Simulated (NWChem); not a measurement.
```
                  SMILES         formula       geometry optimised at
-  ---------------------  --------------  --------------------------
A   [CH3][Ga]([CH3])[Cl]        C2H6ClGa               PBE0/def2-SVP
B             [PbH][NH2]  PbNH3, singlet               PBE0/def2-SVP
C  C(=C1[SiH2]O[SiH2]1)F       C2H5FOSi2  B3LYP/6-31G* (spherical d)
D          [F][GeH2][O]C         CH5FGeO  B3LYP/6-31G* (spherical d)
```

Task: Rank by static isotropic polarisability, lowest first, as NWChem gives it at PBE0/def2-SVPD; def2 core potentials past Kr. Flexible species stand in one conformer each, which need not be the lowest.

Result: D (47.0 bohr³), B (58.2 bohr³), A (67.6 bohr³), C (77.3 bohr³)
